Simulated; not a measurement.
C7H14 can be A, `C=C(C)CC(C)C`, or B, `C[C@@H]1CC[C@H](C)C1`.

Calculated with an electronic-structure code (gas phase, PBE0-D4/def2-TZVP geometries, no zero-point term in ΔE). CBS: MP2 limit from def2 TZ/QZ plus the TZ coupled-cluster correction, frozen cores. DFT in def2-TZVPP. B3LYP here is the variant with VWN-RPA as its local correlation; programs differ in this. One conformer a species, not always the lowest.

Task: Which is lower in electronic energy at CCSD(T)/CBS, and by how much? (Best estimate.)

Result: Computed: B, by 60.7 kJ/mol.

Task: Give E(B) − E(A) in kJ/mol with BLYP-D4, CCSD(T)/def2-SVP, B2PLYP, B3LYP, CCSD/def2-TZVPP, r2SCAN-D4, CCSD(T)/def2-TZVPP. (Best estimate.)

Result: The calculation gave: BLYP-D4 -37.4, CCSD(T)/def2-SVP -66.6, B2PLYP -54.3, B3LYP -47.3, CCSD/def2-TZVPP -64.2, r2SCAN-D4 -61.1, CCSD(T)/def2-TZVPP -62.1. None reverses the order clearly.

Largest T1 diagnostic: 0.009.

From PBE to PBE0 (25 % exact exchange), in def2-TZVPP and without D4, E(B) − E(A) moves by −12.2 kJ/mol. Leaving LDA and LC-ωPBE aside and taking each functional with its dispersion term where it has one, the values, not all of them listed here, spread over 42.7 kJ/mol, from PBE-QIDH to BLYP-D4. LDA lies −21.3 kJ/mol from PBE without D4.

Wall-clock times of runs on species here (21 atoms): BLYP-D4/def2-TZVPP single point (2 runs), 3.5 to 4.2 s each; PBE0-D4/def2-TZVP relaxation (2 runs), 27 to 35 s each. They ran on one NVIDIA H100 GPU, with 2 threads of AMD EPYC 7R13. The hosts and some GPUs were shared, so the times are rough. The program was a development build.
